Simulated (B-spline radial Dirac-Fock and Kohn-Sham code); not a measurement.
## Db⁸⁷⁺: scattering cross sections and density moments

System: the Db⁸⁷⁺ ion in the configuration [Ne] 3s2 3p6 (predicted ground configuration).

Input of the calculation (task.json; shells as n, l, electrons):

```json
{"items": [{
  "Z": 105,
  "q": 87,
  "cfg": [[1, 0, 2], [2, 0, 2], [2, 1, 6], [3, 0, 2], [3, 1, 6]],
  "A": 268,
  "rrms": 5.9599,
  "do": ["scatter"],
  "s": [0.0, 0.07, 0.08, 0.1, 0.12, 0.15, 0.19, 0.23, 0.29, 0.35, 0.43, 0.53, 0.65, 0.81, 0.99, 1.22, 1.5, 1.84, 2.27, 2.79, 3.43, 4.22, 5.18],
  "pz": [0, 0.1, 0.14, 0.19, 0.25, 0.35, 0.48, 0.65, 0.89, 1.2, 1.7, 2.3, 3.1, 4.2, 5.8, 7.9, 11.0, 15.0, 20.0, 27.0, 37.0],
  "hv_scatter": [1000, 10000, 17479.3, 30000, 100000, 200000, 500000, 1000000]
}]}
```

Run with: `python xray_run.py task.json out`

Calculated with a radial finite-basis atomic code, using relativistic Hartree-Fock (Dirac-Fock) wave functions, averaged over the configuration.

```
Sum of ⟨r⟩                          : 1.306 bohr
Sum of ⟨r²⟩                         : 0.1465 bohr²
Sum of ⟨1/r⟩                        : 703.15 per bohr
Langevin diamagnetic susceptibility : -0.116 × 10⁻⁶ cm³/mol
Lamb shielding (α²/3)Σ⟨1/r⟩         : 12480 ppm
```

Coherent scattering is the Thomson cross section weighted by f₀², without anomalous dispersion; incoherent scattering is Klein-Nishina weighted by S. The Lamb formula is the non-relativistic shielding expression. Electron correlation is left out. A dash stands where the photon energy is too low for the impulse approximation behind that column.

```
hν (keV)  coherent (b)  incoherent (b)  incoherent per electron (b)
       1         215.5               –                            –
      10         207.4               –                            –
 17.4793         192.4               –                            –
      30         158.9               –                            –
     100         51.99           4.372                        0.243
     200         19.90           5.066                        0.281
     500         4.460           4.522                        0.251
    1000         1.279           3.570                        0.198
```

Incoherent scattering overtakes coherent scattering between 200 and 500 keV.
